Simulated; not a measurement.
Values are calculated unless marked as measured or tabulated.
Exchange energies: the exact (Fock) value of the Kohn-Sham orbitals and density-functional approximations, as 100 (|E| - |E exact|)/|E exact|, negative where the magnitude is too small. Species: H 1s1; Xe [Xe]; Ge2+ [Ar] 3d10 4s2. Level of theory: non-relativistic Kohn-Sham, r2SCAN, spin-polarised, spherical densities, point nucleus; meta-GGA in the generalised Kohn-Sham scheme (a radial shooting solver on a logarithmic mesh with Libxc functionals). Every spin shell is full or empty, so the densities are truly spherical. Functionals are evaluated on that one density, not self-consistently.

| functional | H | Xe | Ge2+ |
|---|---|---|---|
| exact (hartree) | -0.310339 | -179.064 | -76.8965 |
| LDA | -14.12 | -4.74 | -5.67 |
| B88 | -0.66 | -0.01 | +0.25 |
| PBE | -1.86 | -0.46 | -0.24 |
| PBEsol | -6.16 | -2.24 | -2.46 |
| RPBE | -0.17 | -0.28 | +0.05 |
| PW86 | -0.09 | -0.25 | +0.30 |
| OPTX | -0.43 | +1.27 | +0.94 |
| AM05 | -10.91 | -4.44 | -5.16 |
| B86b | -0.91 | -0.04 | +0.26 |
| revTPSS | +0.10 | -0.95 | -0.61 |
| SCAN | +0.12 | +0.14 | +0.36 |
| TASK | +0.12 | -2.22 | -2.46 |
| MVS | +0.13 | +0.06 | +0.13 |

Timing: 3 timed runs behind this took 0.09 to 0.28 s of wall time each, on one thread (processor not recorded).
